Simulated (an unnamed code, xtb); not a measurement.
C7H7ClF+: which of two isomers lies lower

Structure I is `FC1=C[CH+]CC=C1CCl`, a singlet and structure II is `CC1=C(Cl)[CH+]CC(F)=C1`, a singlet. Both are isolated ions in the gas phase, relaxed with r2SCAN-D4/def2-SVP, each in the lowest conformer that the search found.

Quicker runs give these differences E(II) − E(I): GFN2-xTB −11.5 kcal/mol; HF/STO-3G −1.6 kcal/mol (at GFN2-xTB geometries); r2SCAN-D4/def2-SVP//GFN2-xTB −4.0 kcal/mol.

Task: Estimate E(II) − E(I) at the level CCSD(T)/def2-SVP + ΔMP2/def2-TZVPP.

Result: Calculated at CCSD(T)/def2-SVP + ΔMP2/def2-TZVPP: E(II) − E(I) = −3.3 kcal/mol, so structure II lies lower.

The same difference at several levels:

```csv
level,geometry,E(II) − E(I) (kcal/mol),departure from the last row (kcal/mol),"job, with rough time for the two"
GFN2-xTB,GFN2-xTB,−11.5,−8.2,optimisation
HF/STO-3G,GFN2-xTB,−1.6,+1.6,"single point, 0.56 s"
r2SCAN-D4/def2-SVP//GFN2-xTB,GFN2-xTB,−4.0,−0.7,"single point, 5.1 s"
r2SCAN-D4/def2-SVP,r2SCAN-D4/def2-SVP,−5.5,−2.3,"optimisation, 1.7 min"
HF/def2-SVP,r2SCAN-D4/def2-SVP,−1.4,+1.9,part of the CCSD(T) run
MP2/def2-SVP,r2SCAN-D4/def2-SVP,−4.3,−1.0,part of the CCSD(T) run
CCSD(T)/def2-SVP,r2SCAN-D4/def2-SVP,−4.0,−0.7,single point
CCSD(T)/def2-SVP + ΔMP2/def2-TZVPP,r2SCAN-D4/def2-SVP,−3.3,,"single point, 2.7 min"
```

As drawn, both hold the same kinds of bond in the same numbers. Structure I has 0 methyl groups, II 1.

None of the levels shown reverses the order. The largest departure from CCSD(T)/def2-SVP + ΔMP2/def2-TZVPP is that of GFN2-xTB, 8.2 kcal/mol. The last row adds to CCSD(T) the change of the MP2 difference between the two basis sets, here +0.7 kcal/mol.

With thermal terms from frequencies at re-optimised GFN2-xTB minima (ideal gas, soft modes damped towards free rotors, one conformer each, 298.15 K, 1 atm): the zero-point term adds 0.0 kcal/mol; ΔH is −3.2 and ΔG −2.9 kcal/mol.

The correlated steps freeze 13 core orbitals. Programs: unnamed code, xtb 6.7.1; the last row on 4 threads of Arm Neoverse V1 on a shared host.

Wall time of the runs with 16 atoms in the input: unnamed code (10 runs), 0.28 to 84 s each. They ran on 4 threads of Arm Neoverse V1. The machines were shared, so the times are rough. The unnamed code was a development build.
